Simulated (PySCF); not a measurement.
States of one metal complex from SC-NEVPT2 in the d shell, PySCF, above the ground state:

| 2S+1 | degeneracy | energy / cm⁻¹ | f (electric dipole) |
| --- | --- | --- | --- |
| 5 | 1 | 0 | – |
| 5 | 1 | 357 | 1.3e-09 |
| 5 | 1 | 578 | 2.4e-09 |
| 5 | 1 | 9630 | 2.2e-08 |
| 3 | 1 | 9717 | – |
| 3 | 1 | 11438 | – |
| 1 | 1 | 11665 | – |
| 3 | 1 | 11740 | – |
| 5 | 1 | 13029 | 3.6e-08 |
| 3 | 1 | 15754 | – |
| 3 | 1 | 15992 | – |
| 3 | 1 | 17540 | – |

Which of these complexes, all computed at model or optimised geometries, gave the data?
A. [MnF5]2- (d4, trigonal bipyramidal)
B. [Fe(CN)(NH3)5]+ (d6, octahedral)
C. [MnF5]2- (d4, square pyramidal)
D. [FeCl3]- (d6, trigonal planar)

B. [Fe(CN)(NH3)5]+ (d6, octahedral) has 5T2g-like, then 5T2g-like at 357, 5T2g-like at 578 cm⁻¹ (NEVPT2). The others: [MnF5]2- (d4, trigonal bipyramidal) has 5A1, then 5A1 at 15855, 5B2 at 16186 cm⁻¹ (NEVPT2); [MnF5]2- (d4, square pyramidal) has 5B1, then 5A1 at 11823, 3E at 16909 cm⁻¹ (NEVPT2); [FeCl3]- (d6, trigonal planar) has 5A1', then 5E'' at 1387, 5E' at 6715 cm⁻¹ (NEVPT2).

On [Fe(CN)(NH3)5]+: NEVPT2 lifts 5Eg-like from 7609 to 9630 cm⁻¹; on the d shell alone it tends to overshoot states that fill the eg-type orbitals.

Time and hardware: 4 timed runs behind this (inputs of 4 to 23 atoms) needed 7.4 to 59 s of wall time each, on one thread of various Arm Neoverse processors. The hosts were shared, so the times are rough.
